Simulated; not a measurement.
Reactions of Br₂H₂O₂Si (`O[Si](O)(Br)Br`).

Program: an electronic-structure code. Geometries: PBE0-D4/def2-TZVP. ΔE: electronic, gas phase. CBS: MP2 limit from def2 TZ/QZ plus the TZ coupled-cluster correction, frozen cores. This one scheme is used for every species, atoms too. DFT in def2-TZVPP. No spin–orbit coupling; open shells (•) take unrestricted orbitals. Spin–orbit coupling would lower the free atoms: a little for O, Si; clearly for Br. Bonds to Br, Ge are less sure, by a few kJ/mol each and by 10 to 20 or more in all where they break to atoms, as the def2 sets lack core-valence functions. Scalar relativity is left out up to krypton. Each species was taken in one conformer, which may not be the lowest.

| reaction | CCSD(T)/CBS(def2) (kJ/mol) |
| --- | --- |
| `O[Si](O)(Br)Br` → `[OH]`• + `O[Si](Br)Br`• | ? |
| `O[Si](O)(Br)Br` → Br₂ + `O[Si]O` | 425 |
| `O[Si](O)(Br)Br` + SiH₄ → `O[Si](O)([SiH3])Br` + HBr | 97 |
| `O[Si](O)(Br)Br` + HCl → `O[Si](Cl)(Br)Br` + H₂O | 14 |
| `O[Si](O)(Br)Br` → `Br[Si]Br` + `OO` | 700 |
| `O[Si](O)(Br)Br` → 2 Br• + 2 H• + 2 O• + Si• | ? |
| `O[Si](O)(Br)Br` + H₂ → `O[SiH](O)Br` + HBr | ? |
| `O[Si](O)(Br)Br` + `C#[C][GeH2][F]` → `O[Si](F)(Br)Br` + `C#[C][GeH2][OH]` | 0 |
| `O[Si](O)(Br)Br` + H–F → `O[Si](F)(Br)Br` + H₂O | -33 |
| `O[Si](O)(Br)Br` + CH₄ → `C[Si](O)(O)Br` + HBr | 84 |

Q: Fill in the missing values. (Best estimate.)

A: the program gave: `O[Si](O)(Br)Br` → `[OH]`• + `O[Si](Br)Br`•: +564.6 kJ/mol; `O[Si](O)(Br)Br` → 2 Br• + 2 H• + 2 O• + Si•: +2596.3 kJ/mol; `O[Si](O)(Br)Br` + H₂ → `O[SiH](O)Br` + HBr: +72.5 kJ/mol.

Largest T1 diagnostic: 0.015, for `O[Si]O`.

Wall-clock times of runs on species here (2 to 10 atoms): PBE0-D4/def2-TZVPP single point (21 runs), 0.05 to 5.5 s each on 2 to 4 threads; PBE0-D4/def2-TZVP vibrational analysis (21 runs), 0.15 s to 2.4 min each on 2 to 4 threads, plus one NVIDIA H100 GPU for one of the runs. They ran on various AMD EPYC, Arm Neoverse and Intel Xeon processors (where recorded). Some hosts and some GPUs were shared, so the times are rough. The program was a development build.
